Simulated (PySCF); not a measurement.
The third ionisation energy along the noble gases

All values are computed (PySCF 2.14, energy differences of UHF-based or UKS calculations, no spin-orbit coupling). Values in eV. The last column holds reference values (NIST; (s) semi-empirical, (t) theoretical, else measured). Unmarked ones compare directly (S terms, centres of terms, or small fine structure); those marked * lie between the lowest fine-structure levels and include a spin-orbit shift.

| element | configurations | LDA | r2SCAN | MP2 (valence) | MP2 (valence and next inner shell) | CCSD(T) (valence and next inner shell) | CCSD(T) (valence) | reference |
| --- | --- | --- | --- | --- | --- | --- | --- | --- |
| Ne (aug-cc-pwCVDZ, non-relativistic) | [He] 2s2 2p4 → [He] 2s2 2p3 | 63.569 | 63.486 | 62.472 | 62.492 | 62.503 | 62.484 | 63.423 * |
| Ar (aug-cc-pwCVDZ, non-relativistic) | [Ne] 3s2 3p4 → [Ne] 3s2 3p3 | 40.822 | 40.607 | 39.834 | 39.842 | 39.871 | 39.861 | 40.735 ± 0.012 (s) * |
| Kr (aug-cc-pwCVDZ-PP with ECP10MDF, ECP) | [Ar] 3d10 4s2 4p4 → [Ar] 3d10 4s2 4p3 | 35.684 | 35.513 | 34.717 | 34.828 | 34.835 | 34.753 | 35.838 ± 0.02 * |
| Xe (aug-cc-pwCVDZ-PP with ECP28MDF, ECP) | [Kr] 4d10 5s2 5p4 → [Kr] 4d10 5s2 5p3 | 30.750 | 30.429 | 29.666 | 29.794 | 29.805 | 29.706 | 31.05 ± 0.04 (s) * |
| Rn (aug-cc-pwCVDZ-PP with ECP60MDF, ECP) | [Xe] 4f14 5d10 6s2 6p4 → [Xe] 4f14 5d10 6s2 6p3 | 28.977 | 28.523 | 27.836 | 28.009 | 27.998 | 27.889 | 29.4 ± 1 (s) * |

For Rn a determinant mixes LS terms or the coupling is close to jj, so these rows are model values.

"Valence" correlates the outer s and p shells and, in groups 3 to 12 and the f block, the outer d or f shell, open or full, or the next shell where the ion has no valence electron left; the wider scheme adds the next inner shell.
